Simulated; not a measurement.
Series GeClX3: binding per atom (eV) at several levels, gas phase, relaxed structures. Binding counts from free atoms in the multiplicity of their measured ground term, without zero-point energy. A dash marks a value that wasn't run or was left out as unsound. The structures are stationary points that may keep the symmetry of their start. Correlated methods freeze inner cores and use unrestricted references for open shells.

```json
{"species": "GeClF3", "state": "singlet", "geometry": "PBE-D4/def2-SVP", "PBE-D4/def2-SVP": "3.82", "PBE-D4/def2-TZVPD": "3.80", "r2SCAN-D4/def2-TZVP": "3.73", "PBE0-D4/def2-TZVP": "3.64", "ωB97M-V/def2-TZVP": "3.68", "MP2/def2-TZVP": "3.86"}
{"species": "GeCl(vinyl)3 (C6H9ClGe)", "state": "singlet", "geometry": "B3LYP-D4/def2-SVP", "PBE-D4/def2-SVP": "4.34", "PBE-D4/def2-TZVPD": "4.31", "r2SCAN-D4/def2-TZVP": "4.22", "PBE0-D4/def2-TZVP": "4.24", "ωB97M-V/def2-TZVP": "–", "MP2/def2-TZVP": "4.15"}
{"species": "GeCl(NHMe)3 (C3H12ClGeN3)", "state": "singlet", "geometry": "PBE0-D4/def2-SVP", "PBE-D4/def2-SVP": "3.84", "PBE-D4/def2-TZVPD": "3.82", "r2SCAN-D4/def2-TZVP": "3.73", "PBE0-D4/def2-TZVP": "3.75", "ωB97M-V/def2-TZVP": "3.74", "MP2/def2-TZVP": "3.64"}
{"species": "GeCl(OiPr)3 (C9H21ClGeO3)", "state": "singlet", "geometry": "r2SCAN-D4/def2-SVP", "PBE-D4/def2-SVP": "4.23", "PBE-D4/def2-TZVPD": "–", "r2SCAN-D4/def2-TZVP": "4.12", "PBE0-D4/def2-TZVP": "4.13", "ωB97M-V/def2-TZVP": "4.12", "MP2/def2-TZVP": "4.04"}
```

Run times: 44 timed runs behind this (inputs of 5 to 35 atoms) took 0.6 s to 2 min of wall time each (median 10 s), on 2 to 4 threads of various AMD EPYC, Arm Neoverse and Intel Xeon processors, plus one NVIDIA H100 GPU for 23 of the runs. Among them: PBE-D4/def2-SVP relaxation (5 atoms), 3.1 s on 4 threads; B3LYP-D4/def2-SVP relaxation (17 atoms), 86 s on 4 threads. This isn't a like-for-like benchmark. The hosts and some GPUs were shared with other jobs. The program was a development build.
